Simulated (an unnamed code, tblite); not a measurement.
Forces on AlMe2Cl (C2H6AlCl) at its PBE-D4/def2-SVP geometry. Total charge 0; singlet.

The xTB rows come from tblite.

GFN1-xTB (tblite), largest force 0.58 eV/Å:

```xyz
10
positions Å, forces eV/Å
Al    0.136   -0.304    0.541    0.064   -0.144    0.257
C     0.084   -1.360   -1.107    0.006   -0.349   -0.468
H     0.869   -1.016   -1.815   -0.289   -0.182    0.269
H    -0.888   -1.231   -1.629    0.377   -0.107    0.203
H     0.238   -2.442   -0.925   -0.075    0.384   -0.183
C    -0.199    1.622    0.640   -0.110    0.569    0.079
H    -1.253    1.847    0.367    0.403   -0.060    0.145
H     0.438    2.175   -0.084   -0.234   -0.183    0.329
H    -0.014    2.035    1.651   -0.089   -0.045   -0.420
Cl    0.588   -1.326    2.360   -0.053    0.118   -0.211
```

GFN2-xTB (tblite), largest force 1.67 eV/Å:

```
Al 0.357 -0.798 1.422
C -0.034 -0.267 -0.660
H -0.403 -0.265 0.243
H 0.499 -0.153 0.154
H -0.071 0.407 -0.175
C -0.162 0.688 -0.088
H 0.514 0.031 0.157
H -0.351 -0.145 0.390
H -0.097 -0.066 -0.433
Cl -0.251 0.567 -1.009
```

r2SCAN-D4/def2-TZVP (unnamed code), largest force 0.53 eV/Å:

```
Al 0.018 -0.039 0.069
C -0.008 -0.132 -0.215
H -0.370 -0.173 0.305
H 0.459 -0.070 0.220
H -0.075 0.514 -0.105
C -0.044 0.248 0.009
H 0.487 -0.077 0.125
H -0.309 -0.235 0.338
H -0.093 -0.181 -0.489
Cl -0.064 0.144 -0.256
```

Wall-clock with 10 atoms in the input: r2SCAN-D4/def2-TZVP single point in the unnamed code, 3.4 s on 4 threads, on Arm Neoverse V1. Time covers all that its run computed. The hosts were shared, and the unnamed code was a development build.
